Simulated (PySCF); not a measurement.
PySCF was given this input:
```python
from pyscf import gto, scf, dft

mol = gto.M(
    atom='''
O    -0.46529138    1.41220598   -0.07095844
S    -0.01626657   -0.02567348   -0.00245745
O    -0.36107300   -0.82927774   -1.16232897
O    -0.68935298   -0.82860665    1.00363709
O     1.46298435    0.16245005    0.22168374
H    -1.38901452    1.65960187   -0.21103719
H     2.07114373   -0.58299923    0.31408907
''',
    basis='sto-3g',
    charge=1,
    spin=1,
    verbose=4,
)

mf = dft.UKS(mol)
mf.xc = 'r2scan'
mf = mf.density_fit(auxbasis='def2-universal-jkfit')
mf.kernel()
mf.analyze()
```

**Question.** What does this run give for the nuclear repulsion energy, <S^2>, number of basis functions, HOMO energy, total energy?

**Answer.** 
```
Property                          Value
-------------------------  ------------
nuclear repulsion energy    292.6489 Eh
<S^2>                             0.757
number of basis functions            31
HOMO energy                   -11.53 eV
total energy               -690.8665 Eh
```

These values belong to the state on which the SCF converged, which isn't shown to be the lowest.
